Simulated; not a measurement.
`C[Si](C)(F)F`, charge 0, multiplicity 1.

Task: Give a relaxed structure at PBE0-D4/def2-TZVP. (Estimate.)

Result: The calculation gave: 
Z-matrix (Å, degrees):
```
C
Si 1 1.845
H 1 1.092 2 110.5
H 1 1.093 2 110.9 3 -119.9
H 1 1.093 2 110.9 3 119.9
C 2 1.845 1 115.8 3 180.0
F 2 1.596 1 108.7 3 -57.4
F 2 1.596 1 108.7 3 57.4
H 6 1.092 2 110.5 1 -180.0
H 6 1.093 2 110.9 1 -60.1
H 6 1.093 2 110.9 1 60.1
```
Point group C2v.
This is one stationary point; other conformers may exist.

Wall-clock times of runs on this molecule (11 atoms): PBE0-D4/def2-TZVP relaxation, 18 s; PBE0-D4/def2-TZVP vibrational analysis, 2 min. They ran on 4 threads of Arm Neoverse V2. The hosts were shared, and the program was a development build.
